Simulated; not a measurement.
System: C₃H₈S (charge 0, singlet). SMILES: CCCS
Structure (B3LYP-D3(BJ)/def2-TZVP minimum search):
```xyz
12

C     -2.4057     0.1959    -0.1095
C     -0.9818     0.3628     0.4177
C      0.0462    -0.3022    -0.4884
S      1.7678    -0.2020     0.1171
H     -2.6783    -0.8597    -0.1806
H     -3.1274     0.6822     0.5488
H     -2.5142     0.6342    -1.1043
H     -0.7434     1.4264     0.5089
H     -0.8972    -0.0589     1.4217
H     -0.0003     0.1052    -1.4992
H     -0.1489    -1.3738    -0.5657
H      1.8724     1.1370     0.0777
```
Charge 0, spin multiplicity 1.

Cost and error of B3LYP with the program in habitual basis sets for the enthalpy of formation at 298 K (kcal/mol). Set-up: 6-31G* and kin with 6d, 5d where marked; non-relativistic; no dispersion term unless named; open shells spin-unrestricted; LANL2DZ with its own core potentials from Na on; spin-orbit terms left out; 6-311+G** with 5d, 6d on Na to Ar. Ab initio and DFT rows: single points at B3LYP-D3(BJ) geometries, with unscaled harmonic terms from B3LYP/6-31G* at its own minima, enthalpies of formation by atomisation with measured atoms. Costs are core time of energy and forces over that of the cheapest set, on one shared machine, to one figure and rough; under a factor of 2 they don't order.

Measured values: CRC Handbook, as tabulated in the package chemicals; they hold spin-orbit and core effects, anharmonicity and other conformers. 

Value to compare with: -16.2 kcal/mol.

```csv
level,relative cost,enthalpy of formation at 298 K (kcal/mol),error
B3LYP/STO-3G,1×,-226.8,-210.6
B3LYP/LANL2DZ,1×,29.9,46.1
B3LYP/3-21G,1×,12.0,28.2
B3LYP/6-31G*,2×,-6.8,9.4
B3LYP/6-31G,2×,22.5,38.7
B3LYP/6-31G**,2×,-14.9,1.3
B3LYP/def2-SVP,2×,-10.2,6.0
B3LYP/6-31+G*,3×,0.6,16.8
B3LYP/cc-pVDZ,3×,7.9,24.1
B3LYP/6-311+G**,4×,-0.9,15.3
```

The dearest set gives 15.3 kcal/mol. A small set can land close by cancelling terms.
